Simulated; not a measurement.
Program: an electronic-structure code.

Input file:

```yaml
crystal:
  periodic: [false, false, false]
  atoms:
    - { symbol: C, position_ang: [-0.473762, -2.931399, -0.022889] }
    - { symbol: C, position_ang: [0.207257, -1.829951, 0.221832] }
    - { symbol: C, position_ang: [0.912093, -0.735682, 0.458549] }
    - { symbol: C, position_ang: [1.132011, 0.404817, -0.505175] }
    - { symbol: Si, position_ang: [0.105127, 1.932413, -0.012378] }
    - { symbol: "N", position_ang: [-1.577424, 1.469527, -0.089999] }
    - { symbol: H, position_ang: [0.018607, -3.837132, -0.419923] }
    - { symbol: H, position_ang: [-1.561221, -2.997909, 0.158218] }
    - { symbol: H, position_ang: [1.355423, -0.623521, 1.467961] }
    - { symbol: H, position_ang: [2.203808, 0.701518, -0.515005] }
    - { symbol: H, position_ang: [0.849897, 0.114662, -1.53776] }
    - { symbol: H, position_ang: [0.620738, 2.40052, 1.336247] }
    - { symbol: H, position_ang: [0.314832, 3.064573, -0.984208] }
    - { symbol: H, position_ang: [-2.290387, 2.191542, 0.044847] }
    - { symbol: H, position_ang: [-1.838896, 0.625122, 0.428881] }
basis:
  gaussian: { orbitals: def2-SVP }
hamiltonian:
  xc: pbe
neb:
  order_check: false
  images: 9
  f_tol: 0.05
  max_iterations: 8
  initial_path: idpp
  optimiser: lbfgs
  climbing: true
  final_atoms:
    - { symbol: C, position_ang: [-0.473762, -2.931399, -0.022889] }
    - { symbol: C, position_ang: [0.207257, -1.829951, 0.221832] }
    - { symbol: C, position_ang: [0.912093, -0.735682, 0.458549] }
    - { symbol: C, position_ang: [1.132011, 0.404817, -0.505175] }
    - { symbol: Si, position_ang: [0.105127, 1.932413, -0.012378] }
    - { symbol: "N", position_ang: [-1.577424, 1.469527, -0.089999] }
    - { symbol: H, position_ang: [0.018607, -3.837132, -0.419923] }
    - { symbol: H, position_ang: [-1.561221, -2.997909, 0.158218] }
    - { symbol: H, position_ang: [1.355423, -0.623521, 1.467961] }
    - { symbol: H, position_ang: [2.203808, 0.701518, -0.515005] }
    - { symbol: H, position_ang: [0.849897, 0.114662, -1.53776] }
    - { symbol: H, position_ang: [0.620738, 2.40052, 1.336247] }
    - { symbol: H, position_ang: [0.314832, 3.064573, -0.984208] }
    - { symbol: H, position_ang: [-2.290387, 2.191542, 0.044847] }
    - { symbol: H, position_ang: [-1.838896, 0.625122, 0.428881] }
```

Launched with:

```bash
$ dft run input.yaml --threads 2 --pin off --max-ram 3072MiB --backend cpu --events-out ev --progress --plain --runs-dir out
```

Problem. What happens when this is run?

Solution. The program refused the input.

```
Error: invalid value for `neb.final_atoms`: is identical to crystal.atoms — the two endpoints must differ for a path to exist
```

Cost: the PBE/def2-SVP path search behind this (15 atoms in its input) lasted 0.02 s of wall time on 2 threads of Intel Xeon Platinum 8488C (Sapphire Rapids). The host was shared with other jobs. The program was a development build.
